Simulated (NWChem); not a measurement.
```json
[
 {"": "A", "SMILES": "[OH][Ge@@H]([SiH3])[Cl]", "formula": "GeSiH5OCl", "geometry optimised at": "PBE0/def2-SVP"},
 {"": "B", "SMILES": "C[BH][GeH3]", "formula": "CH7BGe", "geometry optimised at": "B3LYP/6-31G* (spherical d)"},
 {"": "C", "SMILES": "C[NH][Ga]([F])[F]", "formula": "CH4F2GaN", "geometry optimised at": "B3LYP/6-31G* (spherical d)"},
 {"": "D", "SMILES": "C#CC1CC1", "formula": "C5H6", "geometry optimised at": "PBE0/def2-SVP"}
]
```

### Question
Rank by vertical ionisation energy (ΔSCF), lowest first, as NWChem gives it at B3LYP/6-31G*. Flexible species stand in one conformer each, which need not be the lowest.

### Answer
D (9.05 eV), C (9.54 eV), B (9.90 eV), A (10.12 eV)
